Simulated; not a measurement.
Ideal-gas functions of CH3FSeSi, SMILES `F[SiH]1C[Se]1` at 800 K and 1 bar, from a frequency run at PBE0-D4/def2-TZVP.

Molar mass 141.08 g/mol, point group C1 (symmetry number 1), electronic degeneracy 1, moments of inertia 59.484, 229.826, 258.12 u Å². Harmonic wavenumbers (cm⁻¹, unscaled): 197, 251, 435, 462, 622, 731, 782, 826, 893, 940, 998, 1405, 2289, 3137, 3225.

Use S(trans) = R[1.5 ln M + 2.5 ln T − 1.1517]; rotational temperatures θ = 24.2544 K / I; S(rot) = R[ln(√π/σ · √(T³/θAθBθC)) + 1.5]; for each mode x = 1.438777 ν̃/T, S = R[x/(eˣ − 1) − ln(1 − e⁻ˣ)] and H = RT x/(eˣ − 1); 1 cm⁻¹ = 0.0119627 kJ/mol; R = 8.31446 J/(mol·K).

Task: By hand: the entropy, in J/(mol·K).

Result: Translation 191.1. Rotation: θ = 0.4077, 0.1055, 0.094 K, giving 123.5. Vibration, mode by mode: 16.99, 15.00, 10.56, 10.09, 7.80, 6.61, 6.13, 5.75, 5.21, 4.87, 4.48, 2.52, 0.70, 0.20, 0.17, in all 97.1. Electronic 0.0. Sum 411.7 J/(mol·K).

Task: By hand: H − E and G − E in kJ/mol, counted from the electronic energy.

Result: Zero-point energy ½ × 17193 × 0.0119627 = 102.8; thermal vibration 42.0; translation, rotation and pV give 4 RT = 26.6. H − E = 171.4 kJ/mol, and G − E = 171.4 − 800 × 411.7/1000 = -158.0 kJ/mol.

Vibration gives 24 % of the entropy. The sum counts one conformer and one mirror image; others add a mixing term.

Wall-clock times of runs on this molecule (7 atoms): PBE0-D4/def2-TZVP relaxation, 40 s; PBE0-D4/def2-TZVP vibrational analysis, 2.2 min. They ran on 2 threads of Arm Neoverse V1. The hosts were shared, and the program was a development build.
